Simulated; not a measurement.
Reactions of C2H8OSSi, SMILES `CO[SiH](C)S`.

Isolated molecules relaxed with PBE0-D4/def2-TZVP; ΔE leaves out vibrations. CCSD(T)/CBS is the MP2 limit (def2-TZVPP, def2-QZVPP) plus CCSD(T) − MP2 in def2-TZVPP, frozen cores. This one scheme is used for every species. Triplets are unrestricted, without spin–orbit coupling. Elements past krypton have def2 core potentials. For Ga, Re outer-core shells are correlated without core-valence functions, which leaves a few kJ/mol of doubt a bond. Scalar relativity is left out up to krypton. Each species was taken in one conformer, which may not be the lowest.

Problem. Order these by ΔE at CCSD(T)/CBS, lowest first. (An estimate is asked.)
A. `CO[SiH](C)S` → `COC` + `[SiH]S`
B. `CO[SiH](C)S` → `[CH2]` (triplet) + `C[SiH](O)S`
C. `CO[SiH](C)S` + `CC(=O)C#N` → `C[SiH](S)C#N` + `COC(C)=O`
D. `CO[SiH](C)S` + `[NH2][Ga]([F])[Cl]` → `C[SiH](F)S` + `C[O][Ga]([NH2])[Cl]`
E. `CO[SiH](C)S` + H–F → `CO[SiH](F)S` + CH₄
F. `CO[SiH](C)S` + `[O]=[Re](=[O])(=[O])[OH]` → `CO[SiH](O)S` + `[CH3][Re](=[O])(=[O])=[O]`
G. `CO[SiH](C)S` + `CCB(F)Cl` → `CO[SiH](C)Cl` + `CCB(F)S`
H. `CO[SiH](C)S` + CH₃SH → `CS[SiH](C)S` + CH₃OH

Solution. E (-34.2 kcal/mol), F (-13.5 kcal/mol), G (-5.6 kcal/mol), D (-3.2 kcal/mol), C (-1.1 kcal/mol), H (+8.8 kcal/mol), A (+85.1 kcal/mol), B (+90.5 kcal/mol).

Largest T1 diagnostic: 0.024, for `[O]=[Re](=[O])(=[O])[OH]`.

Wall times of runs on species here: PBE0-D4/def2-TZVP vibrational analysis (19 runs), 1.2 s to 4 min each. They ran on 2 to 4 threads of various AMD EPYC, Arm Neoverse and Intel Xeon processors (where recorded), plus one NVIDIA H100 GPU for one of the runs. Some shared hosts and GPUs; development build.
